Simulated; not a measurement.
Consider the substitution at a C–N bond: `NC[SiH2]F` + `NBO` → `NBOC[SiH2]F` + NH₃.

Computed with an electronic-structure code on PBE0-D4/def2-TZVP structures; ΔE is electronic, products minus reactants. CCSD(T)/CBS is the MP2 limit (def2-TZVPP, def2-QZVPP) plus CCSD(T) − MP2 in def2-TZVPP, frozen cores. This one scheme is used for every species. DFT in def2-TZVPP. B3LYP here is the variant with VWN-RPA as its local correlation; programs differ in this. Each species was taken in one conformer, which may not be the lowest.

`NC[SiH2]F`:

```xyz
10

N     0.477    0.259    1.360
C     0.726   -0.092   -0.037
Si   -0.937    0.065   -0.879
F    -0.875   -0.530   -2.369
H    -0.017   -0.482    1.839
H     1.336    0.427    1.866
H     1.395    0.655   -0.475
H     1.196   -1.072   -0.203
H    -1.952   -0.716   -0.125
H    -1.349    1.485   -0.976
```

`NBO`:

Cartesian coordinates in Å:
```
N 0.419 0.119 -0.976
B -0.097 0.197 0.320
O -0.539 -0.952 0.924
H 0.479 -0.746 -1.484
H 0.759 0.921 -1.473
H -0.146 1.259 0.882
H -0.874 -0.797 1.807
```

`NBOC[SiH2]F`:

Z-matrix (Å, degrees):
```
C
Si 1 1.878
O 1 1.418 2 105.7
H 1 1.098 2 110.7 3 -120.6
H 1 1.099 2 110.6 3 120.6
F 2 1.604 1 108.3 3 -179.8
H 2 1.482 1 110.6 3 61.8
H 2 1.482 1 110.6 3 -61.5
B 3 1.370 1 121.0 2 179.3
N 9 1.400 3 123.1 1 0.1
H 9 1.196 3 116.6 1 -179.9
H 10 1.004 9 121.5 3 -180.0
H 10 1.005 9 124.7 3 0.1
```

NH₃:

```xyz
4

N     0.182   -0.188    0.104
H    -0.492    0.109    0.799
H     0.653    0.644   -0.228
H    -0.343   -0.564   -0.676
```

| level | ΔE (kcal/mol) | difference from CCSD(T)/CBS |
| --- | --- | --- |
| PBE-D4 | 4.8 | 0.4 |
| r2SCAN-D4 | 4.4 | 0.0 |
| PBE0-D4 | 5.2 | 0.8 |
| B3LYP-D4 | 3.9 | -0.5 |
| ωB97X-V | 4.6 | 0.2 |
| ωB97M-V | 4.8 | 0.4 |
| B2PLYP | 4.7 | 0.3 |
| PBE | 5.4 | 1.0 |
| r2SCAN | 4.7 | 0.3 |
| PBE0 | 5.8 | 1.4 |
| B3LYP | 4.8 | 0.4 |
| HF/def2-TZVPP | 4.9 | 0.5 |
| MP2/def2-TZVPP | 5.1 | 0.7 |
| SCS-MP2/def2-TZVPP | 4.8 | 0.4 |
| CCSD/def2-TZVPP | 4.6 | 0.2 |
| CCSD(T)/def2-TZVPP | 4.3 | -0.1 |
| HF/def2-QZVPP | 4.8 | 0.4 |
| MP2/def2-QZVPP | 5.1 | 0.7 |
| SCS-MP2/def2-QZVPP | 4.8 | 0.4 |
| HF/CBS(def2) | 4.8 | 0.4 |
| MP2/CBS(def2) | 5.2 | 0.8 |
| CCSD/CBS(def2) | 4.7 | 0.3 |
| CCSD(T)/CBS | 4.4 | 0 |

Largest T1 diagnostic among the species: 0.012.

The D4 term adds −0.9 kcal/mol with B3LYP and −0.6 kcal/mol with PBE0; it sums over pairs of atoms, weighted by their polarisabilities, and B3LYP, whose exchange is more repulsive, gets the larger term.

CCSD(T)/CBS has its own doubt, a few kJ/mol and more with outer-core shells, so smaller differences from it don't rank the levels.

Wall times of runs on species here (4 to 13 atoms): PBE-D4/def2-TZVPP single point (4 runs), 1.1 to 3.2 s each on 2 threads, plus one NVIDIA H100 GPU for one of the runs; wB97X-V/def2-TZVPP single point (4 runs), 1.9 to 11 s each on 2 threads, plus one NVIDIA H100 GPU for one of the runs; CCSD(T)/def2-QZVPP single point (2 runs), 6.5 to 10 s each on 2 threads, plus one NVIDIA H100 GPU for one of the runs; PBE0-D4/def2-TZVP vibrational analysis (3 runs), 7.5 s to 2.5 min each on 2 threads. They ran on AMD EPYC 7R13 or Arm Neoverse V1 (where recorded). Some hosts and some GPUs were shared with other jobs. The program was a development build.
